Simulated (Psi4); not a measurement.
Input for Psi4:
```
memory 2 GB

molecule {
0 2
O    -1.07370959   -0.42926071   -0.00428227
C    -0.04616944    0.18751753    0.00141223
O     1.15027992    0.11826974    0.00194013
H    -0.33554598    1.36282262    0.01026371
}

set {
  basis 6-31g*
  reference uks
}

energy('r2scan')
print_variables()
```

### Question
Predict the nuclear repulsion energy that Psi4 1.11 prints for this geometry.

### Answer
64.1669 Eh

### Question
What is the computed <S^2> (R2SCAN/6-31G*)?

### Answer
0.757

### Question
Estimate the number of basis functions that Psi4 uses for this input with 6-31G*.

### Answer
47

The <S^2> belongs to the state on which the SCF converged, which isn't shown to be the lowest. The nuclear repulsion energy follows from the geometry alone, and the number of basis functions from the atoms and the basis set.
